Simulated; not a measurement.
Compare A (`[GeH3][CH]1[SiH2][SiH2]1`) with its isomer B (`[CH3][GeH]1[SiH2][SiH2]1`).

Isolated molecules relaxed with PBE0-D4/def2-TZVP; ΔE leaves out vibrations. CCSD(T)/CBS is the MP2 limit (def2-TZVPP, def2-QZVPP) plus CCSD(T) − MP2 in def2-TZVPP, frozen cores. DFT in def2-TZVPP. B3LYP here is the variant with VWN-RPA as its local correlation; programs differ in this. For Ge outer-core shells are correlated without core-valence functions, which leaves a few kJ/mol of doubt a bond. Scalar relativity is left out up to krypton.

Which isomer does CCSD(T)/CBS put lower? Give the gap. (An estimate is asked.)

The program gave: B, by 10.8 kcal/mol.

Give E(B) − E(A) in kcal/mol with MP2/def2-TZVPP, PBE-D4, PBE0-D4, ωB97M-V, B3LYP-D4, HF/def2-TZVPP, B2PLYP. (An estimate is asked.)

Computed: MP2/def2-TZVPP -8.9, PBE-D4 -14.8, PBE0-D4 -13.8, ωB97M-V -9.3, B3LYP-D4 -11.7, HF/def2-TZVPP -8.6, B2PLYP -11.1. None reverses the order clearly.

Largest T1 diagnostic: 0.013.

The D4 term adds +1.0 kcal/mol with B3LYP and +0.5 kcal/mol with PBE0; it sums over pairs of atoms, weighted by their polarisabilities, and B3LYP, whose exchange is more repulsive, gets the larger term. From PBE to PBE0 (25 % exact exchange), in def2-TZVPP and without D4, E(B) − E(A) moves by +1.1 kcal/mol.

Wall times of runs on species here (12 atoms): PBE-D4/def2-TZVPP single point (2 runs), 2.6 to 3.2 s each; B3LYP-D4/def2-TZVPP single point (2 runs), 5.5 to 7 s each; PBE0-D4/def2-TZVP relaxation (2 runs), 17 to 35 s each; CCSD(T)/def2-TZVPP single point (2 runs), 2.3 to 3.8 min each. They ran on 4 threads of Arm Neoverse V1 or Intel Xeon Platinum 8488C. The hosts were shared with other jobs. The program was a development build.
